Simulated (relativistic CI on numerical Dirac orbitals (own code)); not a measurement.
## Energy levels of Pa40+

Method of calculation: Dirac-Coulomb-Breit CI, separate exchange-only KLI orbitals for each configuration, QED by a radiative potential, unscaled Slater integrals (own radial code, finite nucleus).

CI space (outside the closed core [Ar] 3d10 4p6 4d10): 4s2 4f5, 4s2 4f4 5s, 4s2 4f4 5p, 4s2 4f3 5s2, 4s2 4f3 5s 5p, 4s 4f6, 4s2 4f3 5p2, 4s2 4f4 6s. Levels of other configurations are missing.

The lowest level is 4s2 4f5 4G°_5/2, with 36 % of that term; Hund's rules for 4s2 4f5 give 6H° with J = 5/2, of which the calculation keeps J, while another term leads.

```tsv
No.	Configuration	Term	J	E (eV)	%	Landé g	Lifetime (s)
1	4s2 4f5	4G°	5/2	0.0000	36	0.666	
2	4s2 4f5	6H°	7/2	8.7416	53	0.935	6.10e-05
3	4s2 4f5	6H°	5/2	10.3680	31	0.928	6.61e-05
4	4s2 4f5	6F°	3/2	11.1265	39	0.856	1.14e-04
5	4s2 4f5	6F°	1/2	12.4932	52	-0.237	1.09e-02
6	4s2 4f5	6H°	9/2	13.3171	47	1.023	4.09e-04
7	4s2 4f5	2L°	15/2	13.9538	26	0.999	
8	4s2 4f5	6H°	11/2	15.1689	26	1.036	8.42e-03
9	4s2 4f5	4I°	13/2	15.9286	24	1.026	1.80e-02
10	4s2 4f5	6F°	7/2	16.0140	34	1.166	1.78e-04
11	4s2 4f5	6F°	9/2	18.6796	22	1.168	4.02e-04
12	4s2 4f5	6F°	5/2	20.8094	34	1.318	6.06e-05
13	4s2 4f5	4G°	11/2	21.3921	28	1.191	4.26e-04
14	4s2 4f5	4I°	9/2	22.4402	33	0.986	2.78e-05
15	4s2 4f5	6H°	5/2	22.6808	22	0.951	2.37e-05
16	4s2 4f5	4M°	15/2	23.0337	33	1.078	6.83e-05
17	4s2 4f5	4F°	3/2	23.4077	46	0.795	3.69e-05
18	4s2 4f5	4K°	11/2	23.6116	36	1.032	5.53e-05
19	4s2 4f5	6H°	13/2	23.9644	38	1.044	7.41e-05
20	4s2 4f5	6P°	3/2	24.2104	29	1.619	1.80e-04
21	4s2 4f5	2P°	1/2	24.8069	60	0.296	3.37e-05
22	4s2 4f5	4M°	17/2	25.1285	57	1.013	7.60e-05
23	4s2 4f5	4H°	7/2	25.5671	34	0.962	4.09e-05
24	4s2 4f5	4G°	7/2	26.4673	39	1.000	4.14e-05
25	4s2 4f5	4I°	9/2	27.8440	27	1.025	6.58e-05
26	4s2 4f5	4L°	15/2	27.8508	52	1.000	1.16e-04
27	4s2 4f5	4M°	19/2	28.0080	38	1.037	4.32e-03
28	4s2 4f5	4G°	9/2	28.0556	26	1.051	7.96e-05
29	4s2 4f5	2N°	21/2	28.4662	46	1.044	1.84e+00
30	4s2 4f5	2D°	5/2	28.6483	24	1.045	4.03e-05
31	4s2 4f5	4H°	11/2	28.9340	25	1.075	1.30e-04
32	4s2 4f5	2M°	17/2	29.0972	47	1.004	1.90e-02
33	4s2 4f5	4K°	13/2	29.2957	55	0.973	1.35e-04
34	4s2 4f5	4P°	3/2	29.6611	32	1.366	7.63e-05
35	4s2 4f5	4I°	13/2	29.8663	33	1.057	8.80e-05
36	4s2 4f5	4F°	5/2	30.4072	42	0.886	6.89e-05
37	4s2 4f5	4D°	7/2	30.4783	30	1.371	1.01e-04
38	4s2 4f5	4F°	9/2	31.1873	26	1.078	5.07e-05
39	4s2 4f5	2I°	11/2	31.4823	27	1.049	6.73e-05
40	4s2 4f5	2K°	15/2	32.1723	34	1.092	8.47e-05
41	4s2 4f5	4G°	5/2	32.6799	34	1.163	3.13e-05
42	4s2 4f5	4G°	7/2	33.3470	33	1.023	4.31e-05
43	4s2 4f5	2H°	11/2	33.5286	47	1.031	5.70e-05
44	4s2 4f5	2D°	3/2	33.9695	23	1.328	7.77e-05
45	4s2 4f5	4F°	7/2	34.2613	20	1.197	2.91e-04
46	4s2 4f5	4I°	11/2	34.3008	43	1.032	3.19e-05
47	4s2 4f5	4F°	9/2	34.7763	29	1.051	1.16e-04
48	4s2 4f5	6H°	13/2	35.0724	34	1.067	2.52e-05
49	4s2 4f5	4G°	7/2	35.3182	27	1.121	3.59e-05
50	4s2 4f5	6H°	15/2	35.3339	27	1.076	3.02e-05
51	4s2 4f5	4F°	5/2	35.4447	36	1.185	1.31e-04
52	4s2 4f5	2I°	13/2	36.2522	26	1.056	8.44e-05
53	4s2 4f5	2H°	11/2	36.4909	34	1.061	3.10e-05
54	4s2 4f5	4D°	3/2	36.8639	44	1.210	1.90e-05
55	4s2 4f5	4K°	17/2	37.3457	53	1.087	4.24e-05
56	4s2 4f5	4G°	5/2	37.6776	48	0.822	1.87e-05
57	4s2 4f5	4G°	9/2	37.7412	33	1.055	2.46e-05
58	4s2 4f5	4P°	1/2	38.1985	66	1.773	2.58e-05
59	4s2 4f5	4H°	7/2	38.3144	30	1.034	2.30e-05
60	4s2 4f5	4M°	19/2	38.5933	54	1.040	4.60e-05
61	4s2 4f5	4K°	15/2	39.1558	54	1.052	4.24e-05
62	4s2 4f5	2G°	9/2	39.2119	28	1.073	2.67e-05
63	4s2 4f5	4F°	7/2	39.7426	29	1.179	4.77e-05
64	4s2 4f5	4M°	21/2	39.9232	51	1.045	5.60e-05
65	4s2 4f5	4G°	11/2	40.0921	23	1.106	3.71e-05
66	4s2 4f5	4I°	9/2	40.1098	22	1.064	2.60e-05
67	4s2 4f5	4L°	19/2	40.2186	53	1.065	4.36e-05
68	4s2 4f5	4H°	13/2	40.6795	37	1.070	4.17e-05
69	4s2 4f5	2M°	17/2	41.1219	44	1.023	5.14e-05
70	4s2 4f5	4P°	1/2	41.3281	52	1.417	2.63e-05
```

Energies count from the lowest computed level; ° marks odd parity; lifetimes are radiative, by E1, M1, E2, M2 decay to levels of this space only; some are left blank where a channel outside the calculation adds to the decay or the decay crosses a small, uncertain gap.

The mean weight of the leading LS term, summed over parents, in these 70 levels is 37 %, and that of the leading jj configuration (from the same eigenvectors) 75 %, so jj coupling describes them better and the LS labels are nominal.

At this charge energies of transitions that change n are usually good to better than 1 %, and those within a shell (Δn = 0) to a few per cent. Terms inside the open d or f shell come out 10 to 20 % too wide with unscaled integrals.

LS names give the leading component of a level, which can be under half, so a name can repeat, a term be missing and a line seem to break the LS rules.

Time and hardware: the run behind this took 1 s (wall time) on one thread (processor not recorded).
